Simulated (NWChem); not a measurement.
```tsv
	SMILES	formula	geometry optimised at
A	[Cl][Al]([OH])[F]	AlHOClF	PBE0/def2-SVP
B	C=C1CNC1	C4H7N	B3LYP/6-31G* (spherical d)
C	C[O][Au]<-[NH3]	CH6AuNO	PBE-D3(BJ)/def2-SVP
D	[SiH3][Bi]([Cl])[Cl]	SiBiH3Cl2	PBE0/def2-SVP
```

### Question
Rank by dipole moment, lowest first, as NWChem gives it at RPBE/def2-SVP; def2 core potentials past Kr. Flexible species stand in one conformer each, which need not be the lowest.

### Answer
B (1.25 D), A (1.87 D), D (3.53 D), C (7.16 D)
